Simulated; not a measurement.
Values are calculated unless marked as measured or tabulated.
Pb+, 81 electrons, occupied as [Hg] 6p1. Level of theory: scalar-relativistic Kohn-Sham, LDA (Slater exchange, Perdew-Wang correlation), spin-polarised, spherical densities, finite nucleus; open shells are filled with parallel spins first (spin-orbit coupling, left out, can overturn this in heavy ions); Fermi nuclear charge, rms radius 5.5012 fm (a radial shooting solver on a logarithmic mesh with Libxc functionals).

Local quantities along the radius. ELF = 1/(1 + alpha^2) is the electron localisation function; alpha = (tau - tau_W)/tau_unif compares the Pauli kinetic energy density with that of the uniform gas (summed over spins). tau is taken from the large components.

| r (bohr) | ELF | alpha |
|---|---|---|
| 0.0009955 | 1.000 | 0.02246 |
| 0.001178 | 0.999 | 0.02364 |
| 0.001382 | 0.999 | 0.02507 |
| 0.001635 | 0.999 | 0.02699 |
| 0.001918 | 0.999 | 0.02934 |
| 0.002251 | 0.999 | 0.03238 |
| 0.002663 | 0.999 | 0.03655 |
| 0.003125 | 0.998 | 0.04185 |
| 0.003697 | 0.998 | 0.04939 |
| 0.004338 | 0.996 | 0.05934 |
| 0.005132 | 0.995 | 0.07418 |
| 0.006022 | 0.991 | 0.09482 |
| 0.007067 | 0.984 | 0.1256 |
| 0.00836 | 0.970 | 0.1758 |
| 0.009811 | 0.940 | 0.2520 |
| 0.01161 | 0.873 | 0.3812 |
| 0.01362 | 0.751 | 0.5760 |
| 0.01611 | 0.568 | 0.8720 |
| 0.01891 | 0.412 | 1.195 |
| 0.02219 | 0.337 | 1.402 |
| 0.02625 | 0.361 | 1.330 |
| 0.0308 | 0.471 | 1.059 |
| 0.03643 | 0.622 | 0.7802 |
| 0.04275 | 0.719 | 0.6253 |
| 0.05058 | 0.739 | 0.5950 |
| 0.05935 | 0.666 | 0.7079 |
| 0.06965 | 0.507 | 0.9865 |
| 0.08239 | 0.364 | 1.322 |
| 0.09669 | 0.375 | 1.290 |
| 0.1144 | 0.534 | 0.9338 |
| 0.1342 | 0.680 | 0.6859 |
| 0.1588 | 0.704 | 0.6477 |
| 0.1863 | 0.562 | 0.8820 |
| 0.2187 | 0.335 | 1.409 |
| 0.2587 | 0.315 | 1.476 |
| 0.3035 | 0.525 | 0.9505 |
| 0.3591 | 0.697 | 0.6593 |
| 0.4214 | 0.704 | 0.6486 |
| 0.4984 | 0.569 | 0.8710 |
| 0.5849 | 0.374 | 1.294 |
| 0.6864 | 0.324 | 1.443 |
| 0.812 | 0.487 | 1.026 |
| 0.9529 | 0.639 | 0.7519 |
| 1.127 | 0.647 | 0.7392 |
| 1.323 | 0.558 | 0.8892 |
| 1.565 | 0.445 | 1.117 |
| 1.836 | 0.381 | 1.274 |
| 2.155 | 0.377 | 1.286 |
| 2.549 | 0.409 | 1.201 |
| 2.991 | 0.430 | 1.153 |
| 3.539 | 0.388 | 1.255 |
| 4.153 | 0.275 | 1.622 |
| 4.912 | 0.132 | 2.564 |
| 5.765 | 0.043 | 4.712 |
| 6.765 | 0.009 | 10.37 |
| 8.002 | 0.001 | 29.76 |
| 9.391 | 0.000 | 104.8 |

On this mesh the ELF has minima near r = 0.022, 0.082, 0.26, 0.69, 2.2 bohr, which separate the shells, and maxima near 0.051 (0.74), 0.16 (0.70), 0.42 (0.70), 1.1 (0.65), 3.0 (0.43).

The run behind this needed 0.3 s (wall time) on one thread of Arm Neoverse V2. The host was shared with other jobs.
